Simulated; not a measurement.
The numbers below are computed, except where a source is named.
All-electron atom: No7+ in [Xe] 4f14 5d10 5f10 6s1 6p6 (not the ground configuration). Code: a radial shooting solver on a logarithmic mesh with Libxc functionals. Model: scalar-relativistic Kohn-Sham, LDA (Slater exchange, Perdew-Wang correlation), spin-polarised, spherical densities, finite nucleus; open shells are filled with parallel spins first (spin-orbit coupling, left out, can overturn this in heavy ions); Fermi nuclear charge, rms radius 5.9 fm (estimated from 0.836 A^(1/3) + 0.57 fm).

Unscreened Slater integrals over Kohn-Sham orbitals (cm^-1). They are taken over the spin-up orbitals.

F0(5f,5f): 218530
F2(5f,5f): 111370
F4(5f,5f): 73892
F6(5f,5f): 54714
F0(5f,6p): 166950
F2(5f,6p): 72048
G2(5f,6p): 39689
G4(5f,6p): 30990
F0(5f,6s): 189630
G3(5f,6s): 54378
F0(5f,5d): 243010
F2(5f,5d): 121300
F4(5f,5d): 80187
G1(5f,5d): 148640
G3(5f,5d): 92885
G5(5f,5d): 66721
F0(6p,6p): 145620
F2(6p,6p): 80515
F0(6p,6s): 157170
G1(6p,6s): 97556
F0(6p,5d): 175490
F2(6p,5d): 61386
G1(6p,5d): 17461
G3(6p,5d): 17140
F0(6s,6s): 173920
F0(6s,5d): 202890
G2(6s,5d): 35801
F0(5d,5d): 278620
F2(5d,5d): 147330
F4(5d,5d): 100780

Derived for the open shells (J is the average intra-shell exchange parameter used in DFT+U). 5f: F4/F2 = 0.663, F6/F2 = 0.491, J = (286 F2 + 195 F4 + 250 F6)/6435 = 9315 cm^-1.

The calculation behind this took 0.24 s (wall time) on one thread (processor not recorded).
